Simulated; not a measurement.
Input:

Input:
```yaml
crystal:
  periodic: [false, false, false]
  atoms:
    - {symbol: C, position_ang: [-0.55605097, 0.18033122, 0.03102555]}
    - {symbol: N, position_ang: [0.60071743, -0.32134114, -0.04481058]}
    - {symbol: H, position_ang: [-1.42101256, -0.48252082, -0.00491200]}
    - {symbol: H, position_ang: [-0.76996694, 1.24934935, 0.13218350]}
    - {symbol: H, position_ang: [1.32226330, 0.40057215, 0.00024922]}
basis:
  gaussian:
    orbitals: def2-TZVP
hamiltonian:
  xc: {name: wB97X-V}
relax: {f_tol: 0.003, max_steps: 100}
```

Which total energy does the run end on?

-94.63356 Eh (wB97X-V/def2-TZVP). The basis has 80 functions.
